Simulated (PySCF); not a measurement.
Input for PySCF:
```python
from pyscf import gto, scf, dft

mol = gto.Mole()
mol.atom = '''
    N     0.00000000    0.00000000    0.00000000
'''
mol.basis = 'cc-pvtz'
mol.charge = 1
mol.spin = 2
mol.verbose = 4
mol.build()

mf = dft.UKS(mol)
mf.xc = 'wb97x'
mf.kernel()
```

Q: What does this run give for the total energy, HOMO energy, <S^2>, number of basis functions?

A: 
The total energy comes out as -54.0547 Eh. The HOMO energy comes out as -26.74 eV and the <S^2> comes out as 2.004. The number of basis functions comes out as 30.

These values belong to the state on which the SCF converged, which isn't shown to be the lowest.
